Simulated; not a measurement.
Tm(fmdH)3 (C3H9N6Tm), relaxed as a triplet with UKS PBE0-D4/def2-SVP, starting from the GFN2-xTB geometry. Force threshold 0.03 eV/Å.

In the def2 sets Tm takes a core potential; there is no spin–orbit coupling. With an open 4f shell the SCF may have ended on a state above the lowest.

Start:

```xyz
19

Tm   -0.016    0.003   -0.007
N    -1.928    0.954    1.034
C    -1.448    2.170    0.889
N    -0.283    2.342    0.305
H    -2.835    0.944    1.494
H    -2.019    3.039    1.255
H    -0.017    3.323    0.246
N    -1.017   -1.762   -1.242
C    -0.629   -1.234   -2.382
N     0.040   -0.102   -2.378
H    -1.523   -2.636   -1.367
H    -0.863   -1.737   -3.334
H     0.286    0.210   -3.315
N     0.845   -1.242    1.821
C     2.082   -0.938    1.496
N     2.309   -0.181    0.444
H     0.793   -1.829    2.652
H     2.923   -1.314    2.100
H     3.300   -0.012    0.291
```

**Question.** Estimate the energy that the relaxation releases and the steps that it takes.

**Answer.** 16.9 kJ/mol, in 7 steps; 13 min on 4 threads of Intel Xeon on a shared host. No frequencies were taken in this run, so the end may be a saddle point.

**Question.** Does the start keep its bonding?

**Answer.** By distances, no bond broke or formed. The bond that changes most is Tm1–N8, from 2.38 to 2.33 Å (atoms count from 1).

**Question.** Predict the relaxed structure.

**Answer.** 
```xyz
19

Tm    0.008   -0.018   -0.011
N    -1.959    0.915    0.810
C    -1.424    2.120    0.860
N    -0.171    2.252    0.467
H    -2.917    0.853    1.129
H    -2.006    2.992    1.222
H     0.200    3.191    0.514
N    -0.785   -1.837   -1.226
C    -0.644   -1.194   -2.370
N    -0.161    0.032   -2.331
H    -1.162   -2.773   -1.301
H    -0.925   -1.669   -3.332
H    -0.075    0.492   -3.228
N     0.818   -1.016    1.927
C     2.066   -0.921    1.512
N     2.280   -0.396    0.320
H     0.697   -1.416    2.849
H     2.909   -1.269    2.145
H     3.251   -0.337    0.043
```
Bond lengths: 6 × C–N 1.32 Å; 6 × N–Tm 2.33 Å; 6 × H–N 1.01 Å; 3 × C–H 1.11 Å.
